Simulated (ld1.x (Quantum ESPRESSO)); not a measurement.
# PBE TM dataset for La, fully relativistic all-electron reference.

| Quantity | Value |
| --- | --- |
| Element | lanthanum |
| Generator | ld1.x (Quantum ESPRESSO) 7.5 |
| Type | norm-conserving Troullier–Martins (Kleinman–Bylander form) |
| Functional | PBE |
| Relativity | fully relativistic |
| Frozen core | [Kr] 4d10 |
| Valence charge | 11 |
| Reference configuration | 4f0 5s2 5p6 5d1 6s2 6p0 |
| Partial waves | 5s (bound): rc 2.05 bohr; 5p (bound): rc 2.85 bohr; 5d (bound): rc 2.80 bohr; 4f (bound, empty): rc 1.60 bohr |
| Local potential | all-electron potential smoothed inside 2.10 bohr (lloc = -1) |
| Core correction | none |

Open shells are filled in proportion to 2j + 1 (rel_dist='average').

Occupied shells without a wave of their own: 6s. They enter only through the test configuration that unscreens the potential.

All-electron outer shells of the reference configuration (PBE, scalar-relativistic, ld1.x):

| shell | level (eV) | outermost node (bohr) | outermost maximum (bohr) |
| --- | --- | --- | --- |
| 4p | -200.00 | 0.34 | 0.63 |
| 4d | -103.85 | 0.32 | 0.68 |
| 5s | -38.92 | 0.77 | 1.41 |
| 5p | -22.40 | 0.83 | 1.58 |
| 4f | -4.35 | – | 0.75 |
| 6s | -3.68 | 1.86 | 3.84 |
| 5d | -3.09 | 0.95 | 2.21 |
| 6p | -1.35 | 2.21 | 4.93 |

Task: Does the generator finish with these settings?

Result: Yes, a potential is produced.

Task: Tests: 4f0 5s2 5p6 5d1 6s1 6p0; 4f0 5s2 5p6 5d1 6s0 6p0; 4f0 5s2 5p6 5d0 6s0 6p0; 4f1 5s2 5p6 5d0 6s1 6p0; 4f0 5s2 5p6 5d1 6s0 6p2; 4f0 5s2 5p6 5d2 6s1 6p0; 4f0 5s2 5p6 5d1 6s0 6p1. Which has the largest error in its energy relative to the reference configuration, and how large is it?

Result: 4f0 5s2 5p6 5d0 6s0 6p0, with -1154 meV (all-electron minus pseudo) on +35.79 eV.

A Bessel basis up to 400 Ry misses an occupied level by 0.05 Ry, so cutoffs and ghosts were not judged.

Time and hardware: the calculation behind this took 4.4 s of wall time on one thread (processor not recorded).
